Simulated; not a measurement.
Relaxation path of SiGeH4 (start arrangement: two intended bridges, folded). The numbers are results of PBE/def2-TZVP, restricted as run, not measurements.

```xyz
6

Si    -0.1244    -0.1631    -1.1700
Ge    -0.1244    -0.1631     1.1400
H     -0.1244    -0.1631    -2.5900
H     -0.1244    -0.1631     2.6500
H      0.8845    -0.1631    -0.0150
H     -0.3867     0.8155    -0.0150
```
Charge 0, spin multiplicity 1.

Energy above the end point at the optimiser's evaluations (trial steps that it rejected included):

| evaluation | kcal/mol |
|---|---|
| 1 | 107.23 |
| 2 | 74.20 |
| 4 | 58.09 |
| 5 | 47.43 |
| 7 | 23.61 |
| 8 | 13.57 |
| 10 | 2.94 |
| 11 | 1.13 |
| 12 | 0.84 |
| 14 | 0.54 |
| 15 | 0.53 |
| 17 | 0.49 |
| 18 | 0.35 |
| 19 | 0.29 |
| 21 | 0.05 |
| 22 | 0.06 |
| 24 | 0.00 |
| 25 | 0.00 |
| 27 | 0.00 |
| 28 | 0.00 |

Distances along the way (Å):

| evaluation | Ge2–H5 | Ge2–H6 |
|---|---|---|
| 1 | 1.53 | 1.54 |
| 6 | 2.31 | 2.30 |
| 11 | 3.20 | 3.17 |
| 17 | 3.29 | 3.21 |
| 22 | 3.38 | 3.12 |
| 28 | 3.38 | 3.17 |

Outcome: the atoms rearrange to a network that is three-dimensional, 5 bonds (1 Ge with 2 neighbours, 1 Si with 4 neighbours), SMILES [SiH3][GeH]; minimum (C1).
